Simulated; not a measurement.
Harmonic frequencies (cm⁻¹) at PBE0-D4/def2-TZVP from the program: 73, 109, 141, 204, 226, 275, 365, 432, 671, 692, 712, 795, 910, 930, 971, 977, 1055, 1091, 1116, 1146, 1238, 1265, 1367, 1383, 1402, 1452, 1474, 1476, 1485, 1499, 1514, 2159, 2214, 2221, 2993, 3002, 3041, 3048, 3068, 3107, 3122, 3127.

Each molecule was computed in one conformer, which needn't be the lowest.

Q: Which molecule is it?
A. `CCN(C)[SiH3]`
B. `CC(C)N[SiH3]`
C. `C[Si](C)(C)N`
D. `C[SiH2]N(C)C`

A: A.

Wall-clock times of runs on species here: PBE0-D4/def2-TZVP vibrational analysis (4 runs), 93 s to 5.1 min each. They ran on 2 to 8 threads of various AMD EPYC, Arm Neoverse and Intel Xeon processors, plus one NVIDIA H100 GPU for one of the runs. Shared hosts and GPUs; development build.
